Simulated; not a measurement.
Intended: H$_{3}$B, charge +1, doublet, at a GFN2-xTB geometry (a state made from the parent by changing its charge; the spin is typed, not shown lowest), CCSD/def2-SVP.

The program was given this input:
Input:
```yaml
crystal:
  periodic: [false, false, false]
  atoms:
    - {symbol: B, position_ang: [0.03835502, 0.03398175, -0.03634696]}
    - {symbol: H, position_ang: [-1.14157844, -0.19839382, -0.05654116]}
    - {symbol: H, position_ang: [0.19951765, -0.63625243, 0.94928073]}
    - {symbol: H, position_ang: [0.75028569, 0.66473750, -0.71100478]}
basis:
  gaussian:
    orbitals: def2-SVP
total_charge: 1
magnetization: {spin_polarized: true, initial_magnetization: 2}
correlation: {method: ccsd}
```

What the program printed (banner, timings and long lists left out):

```
Error: a molecule whose nuclei and cores have a total charge of 8 cannot have a net charge of 1 together with 2 unpaired electrons
```

Problem. Why isn't this the intended calculation, and what should change?

Solution. initial_magnetization was given the multiplicity, not the unpaired electrons. The program stops before any SCF cycle: `Error: a molecule whose nuclei and cores have a total charge of 8 cannot have a net charge of 1 together with 2 unpaired electrons`. Mend: 1.
```diff
 total_charge: 1
-magnetization: {spin_polarized: true, initial_magnetization: 2}
+magnetization: {spin_polarized: true, initial_magnetization: 1}
 correlation: {method: ccsd}
```
The mended run converges to -26.03281 Eh.
